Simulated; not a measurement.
Geometry optimisation, RHF/def2-SVP.

Input:

```yaml
crystal:
  periodic: [false, false, false]
  atoms:
    - { symbol: Hf, position_ang: [0.322491, 0.262896, -0.35263] }
    - { symbol: Cl, position_ang: [-1.277729, 0.661513, 2.985044] }
    - { symbol: Cl, position_ang: [1.761747, 0.164342, -2.284853] }
    - { symbol: O, position_ang: [-1.147354, 1.428955, -0.763253] }
    - { symbol: H, position_ang: [-1.923741, 1.93022, -0.93078] }
    - { symbol: O, position_ang: [-0.232347, -1.525466, 0.069164] }
    - { symbol: H, position_ang: [-0.585304, -2.346164, 0.358463] }
    - { symbol: O, position_ang: [1.49088, 1.055456, 1.102864] }
    - { symbol: Al, position_ang: [2.98161, 1.526588, 1.779896] }
    - { symbol: H, position_ang: [4.126341, 0.45362, 1.910892] }
    - { symbol: H, position_ang: [3.14168, 3.007592, 2.292392] }
    - { symbol: H, position_ang: [-0.115272, 1.176949, 2.612701] }
basis:
  gaussian: { orbitals: def2-SVP }
hamiltonian:
  xc: hf
relax:
  f_tol: 0.03
  max_steps: 50
```

Run as:

```bash
$ dft run input.yaml --threads 4 --pin off --max-ram 5120MiB --backend cpu --events-out ev --progress --plain --runs-dir out
```

Question: Where does it end, and by what steps?

Answer: It did not converge within its limit. The force dipped under the threshold on the way, but the program's further checks kept it going. After 49 steps the energy has fallen by 0.329 eV; Cl2 moved furthest, 2.20 Å.

```csv
step,energy less start (eV),largest force component (eV/Å),accepted
0,0.0000,1.249,yes
2,-0.0580,1.210,yes
4,-0.0768,0.937,yes
6,-0.1067,0.110,yes
8,-0.1118,0.141,yes
10,-0.1150,0.024,yes
12,-0.1175,0.093,yes
14,-0.1191,0.060,yes
16,-0.1165,0.440,no
18,-0.1255,0.224,yes
20,-0.1306,0.110,yes
22,-0.1378,0.354,yes
24,-0.1563,0.116,yes
26,-0.1612,0.135,yes
28,-0.1719,0.167,yes
30,-0.1922,0.400,yes
32,-0.2071,0.181,yes
34,-0.2267,0.442,yes
36,-0.2452,0.344,yes
38,-0.2620,0.249,yes
40,-0.2796,0.755,yes
42,-0.3018,0.313,yes
44,-0.3183,0.349,yes
46,-0.3182,0.376,no
48,-0.3278,0.081,yes
49,-0.3291,0.081,yes
```

```xyz
12
Properties=species:S:1:pos:R:3
Hf 0.454 0.073 -0.526
Cl 0.087 2.382 2.877
Cl 0.981 0.825 -2.759
O -1.086 1.093 0.201
H -2.007 1.242 0.049
O 0.068 -1.813 -0.524
H -0.013 -2.746 -0.446
O 1.804 0.546 0.746
Al 2.596 1.261 2.102
H 2.824 0.358 3.374
H 3.357 2.619 1.872
H -0.522 1.956 1.813
```

Time of the run: 2.1 min on 4 threads of Arm Neoverse V1 (shared host), peak memory 0.47 GiB.
